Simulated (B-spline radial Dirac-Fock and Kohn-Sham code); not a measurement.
X-ray scattering factor of Lr⁷⁸⁺

System: the Lr⁷⁸⁺ ion, configuration [Ar] 3d7.

The run's input, task.json:

```json
{"items": [{
  "Z": 103,
  "q": 78,
  "cfg": [[1, 0, 2], [2, 0, 2], [2, 1, 6], [3, 0, 2], [3, 1, 6], [3, 2, 7]],
  "A": 266,
  "rrms": 5.9465,
  "do": ["scatter"],
  "s": [0.0, 0.04, 0.05, 0.06, 0.07, 0.09, 0.11, 0.13, 0.15, 0.19, 0.23, 0.27, 0.33, 0.4, 0.48, 0.58, 0.71, 0.85, 1.03, 1.25, 1.51, 1.83, 2.21],
  "pz": [0, 0.1, 0.14, 0.19, 0.26, 0.35, 0.49, 0.67, 0.91, 1.3, 1.7, 2.4, 3.2, 4.4, 6.1, 8.3, 11.0, 16.0, 21.0, 29.0, 40.0],
  "hv_scatter": [2000, 5000, 10000, 17479.3, 30000, 100000, 200000, 500000]
}]}
```

Command: `python xray_run.py task.json out`

Level of theory: Dirac-Fock orbitals of the configuration average with a finite nucleus; a radial B-spline solver. f₀ is the Fourier transform of the spherical electron density, S the Waller-Hartree incoherent function, and s = sin θ/λ.

```
s (Å⁻¹)      f₀      S
      0  25.000  0.000
   0.04  24.997  0.003
   0.05  24.995  0.004
   0.06  24.993  0.006
   0.07  24.990  0.009
   0.09  24.984  0.014
   0.11  24.976  0.022
   0.13  24.967  0.030
   0.15  24.956  0.040
   0.19  24.929  0.064
   0.23  24.896  0.094
   0.27  24.857  0.130
   0.33  24.786  0.193
    0.4  24.687  0.283
   0.48  24.551  0.405
   0.58  24.349  0.586
   0.71  24.033  0.868
   0.85  23.630  1.224
   1.03  23.025  1.753
   1.25  22.167  2.492
   1.51  21.019  3.463
   1.83  19.466  4.745
   2.21  17.523  6.304
```

f₀ starts at the number of electrons, 25. The sum of ⟨r²⟩ over the electrons is 0.2677 bohr².

Values without a named source are computed, but for edge energies of neutral atoms, which are taken from tables.
